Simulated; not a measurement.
Charge is removed step by step from the 7s down level of the rutherfordium ion Rf2+, starting from [Rn] 5f14 7s(up 1, down 1). Calculated with a radial shooting solver on a logarithmic mesh with Libxc functionals: scalar-relativistic Kohn-Sham, r2SCAN, spin-polarised, spherical densities, finite nucleus; meta-GGA in the generalised Kohn-Sham scheme; Fermi nuclear charge, rms radius 5.95 fm (estimated from 0.836 A^(1/3) + 0.57 fm).

removed (e)  E - E(0) (eV)  eigenvalue (eV)  E minus straight line (eV)
0                    0.000          -20.364                       0.000
0.125                2.594          -21.169                      -0.332
0.25                 5.288          -21.961                      -0.564
0.375                8.080          -22.733                      -0.699
0.5                 10.967          -23.480                      -0.738
0.625               13.945          -24.205                      -0.686
0.75                17.013          -24.917                      -0.544
0.875               20.170          -25.617                      -0.313
1                   23.409          -26.204                       0.000

Removing the whole electron costs 23.409 eV by Delta-SCF, against 20.364 eV from minus the eigenvalue at the starting occupation. Slater's transition state (half an electron removed) gives 23.480 eV. Integrating minus the eigenvalue over the occupation (Janak's theorem) gives 23.424 eV. In this scalar-relativistic scheme the density is built from large components alone, so the theorem holds only approximately. The mean slope of the eigenvalue, de/dn, is 5.84 eV per electron. Ionisation energy of Rf2+ in the NIST Atomic Spectra Database: 23.84 eV (theoretical).

Beside tabulated values, note that scalar-relativistic runs lack spin-orbit coupling.

Cost: 9 timed runs behind this took 0.34 to 0.39 s of wall time each (median 0.35 s), on one thread (processor not recorded).
